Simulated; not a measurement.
The numbers below are computed, except where a source is named.
Rn3+, configuration [Hg] 6p3. Code: a radial shooting solver on a logarithmic mesh with Libxc functionals. Model: Dirac Kohn-Sham, PBE, spin-unpolarised, spherical densities, point nucleus; open shells are shared between the two j in proportion to 2j + 1.

Unscreened Slater integrals over Kohn-Sham orbitals (cm^-1). Large and small components are both included.

integral,value
"F0(6p3/2,6p3/2)",88805
"F2(6p3/2,6p3/2)",48923
"F0(6p3/2,6p1/2)",93005
"G2(6p3/2,6p1/2)",49310
"F0(6p3/2,6s1/2)",97489
"G1(6p3/2,6s1/2)",58965
"F0(6p3/2,5d5/2)",108170
"F2(6p3/2,5d5/2)",35656
"G1(6p3/2,5d5/2)",11683
"G3(6p3/2,5d5/2)",10783
"F0(6p1/2,6p1/2)",98193
"F0(6p1/2,6s1/2)",103870
"G1(6p1/2,6s1/2)",70843
"F0(6p1/2,5d5/2)",117920
"G3(6p1/2,5d5/2)",15764
"F0(6s1/2,6s1/2)",111060
"F0(6s1/2,5d5/2)",130240
"G2(6s1/2,5d5/2)",26051
"F0(5d5/2,5d5/2)",182220
"F2(5d5/2,5d5/2)",96314
"F4(5d5/2,5d5/2)",65029

Timing: the calculation behind this took 0.18 s of wall time on one thread (processor not recorded).
